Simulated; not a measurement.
A set of 12 reactions (substitution), with CCSD(T)/CBS values in kJ/mol:

| reaction | ΔE |
| --- | --- |
| `CCCCS` + `[SiH3][SiH2]S` → `[SiH3][SiH2]SCS` + `CCC` | 12.0 |
| `FC(F)C(F)I` + `O[SiH3]` → `FC(I)O[SiH3]` + `FCF` | 22.0 |
| `FCOC(F)CF` + `NCS` → `NCSCF` + `FCOCF` | 15.8 |
| `CC1=CC(C)=[O+][Al-]([CH3])([OH])[O]1` + `OB(O)O` → `CC1=CC(C)=[O+][B-](O)(O)O1` + `[CH3][Al]([OH])[OH]` | 144.2 |
| `CC(O)CN` + `[OH][Ti]([F])([Cl])[SeH]` → `C[O][Ti]([F])([Cl])[SeH]` + `NCCO` | 57.1 |
| `CCC#CCCCC` + `N/C(O)=C\O` → `CO/C=C(/N)O` + `CCC#CCCC` | 39.1 |
| `CC(O)CN` + `B[SeH]` → `B[Se]C(C)O` + CH₃NH₂ | 19.6 |
| `C=C(C)CC(C)C` + `CBN` → `CBNC` + `C=C(C)CCC` | 34.1 |
| `CC(O)CN` + NH₃ → `CC(N)CN` + H₂O | 1.5 |
| `C=C/N=C/S` + `O[SiH3]` → `C=C/N=C/O[SiH3]` + H₂S | -11.6 |
| `N=C=C[SiH2][SiH3]` + CH₃OH → `COC=C=N` + `[SiH3][SiH3]` | 120.6 |
| `CCC#CCCCC` + HI → `CCCI` + `CC#CCC` | -4.9 |

Computed with an electronic-structure code on PBE0-D4/def2-TZVP structures; ΔE is electronic, products minus reactants. CCSD(T)/CBS is the MP2 limit (def2-TZVPP, def2-QZVPP) plus CCSD(T) − MP2 in def2-TZVPP, frozen cores. This one scheme is used for every species. Double bonds are as drawn, so ΔE can hold a change between cis and trans. DFT in def2-TZVPP. def2 core potentials past Kr. For I, Se, Ti outer-core shells are correlated without core-valence functions, which leaves a few kJ/mol of doubt a bond. Scalar relativity is left out up to krypton. Each species was taken in one conformer, which may not be the lowest.

Question: Give the mean, mean absolute and largest difference (level minus CCSD(T)/CBS, kJ/mol) for: PBE-D4, r2SCAN-D4, PBE0-D4, ωB97M-V, B2PLYP, PBE, PBE0, HF/def2-TZVPP, SCS-MP2/def2-TZVPP, CCSD(T)/def2-TZVPP, MP2/def2-QZVPP, SCS-MP2/def2-QZVPP, HF/CBS(def2), MP2/CBS(def2). (An estimate is asked.)

Answer: the program gave:
| level | mean | mean absolute | largest |
| --- | --- | --- | --- |
| PBE-D4 | -5.0 | 6.0 | -12.4 |
| r2SCAN-D4 | -1.6 | 3.4 | -8.5 |
| PBE0-D4 | -1.8 | 3.2 | -8.1 |
| ωB97M-V | -0.3 | 3.4 | -7.3 |
| B2PLYP | -2.4 | 4.3 | -8.7 |
| PBE | -4.7 | 6.6 | -10.8 |
| PBE0 | -1.6 | 3.3 | -8.7 |
| HF/def2-TZVPP | 0.6 | 13.2 | 30.7 |
| SCS-MP2/def2-TZVPP | -1.0 | 1.9 | -6.5 |
| CCSD(T)/def2-TZVPP | -0.4 | 3.0 | 6.3 |
| MP2/def2-QZVPP | 0.3 | 3.3 | 11.6 |
| SCS-MP2/def2-QZVPP | -0.6 | 1.9 | -4.7 |
| HF/CBS(def2) | 0.7 | 13.5 | 32.9 |
| MP2/CBS(def2) | 0.4 | 4.5 | 13.8 |

The largest T1 diagnostic in the set is 0.023, for `[OH][Ti]([F])([Cl])[SeH]` (customary mark 0.02).

CCSD(T)/CBS is a level of theory with its own doubt, and the functionals carry their triple-zeta basis error, so these figures describe this set and don't rank the functionals.

Wall-clock times of runs on species here (2 to 22 atoms): PBE0-D4/def2-TZVPP single point (44 runs), 0.2 to 11 s each on 2 to 5 threads, plus one NVIDIA H100 GPU for 7 of the runs; B97M-V/def2-TZVPP single point (36 runs), 0.55 to 18 s each on 2 to 5 threads, plus one NVIDIA H100 GPU for 6 of the runs; MP2/def2-QZVPP single point (35 runs), 4.3 to 45 s each on 2 to 5 threads, plus one NVIDIA H100 GPU for 8 of the runs; PBE0-D4/def2-TZVP vibrational analysis (30 runs), 0.8 s to 4.9 min each on 2 to 4 threads. They ran on various AMD EPYC, Arm Neoverse and Intel Xeon processors (where recorded). Some hosts and some GPUs were shared, and the program was a development build.
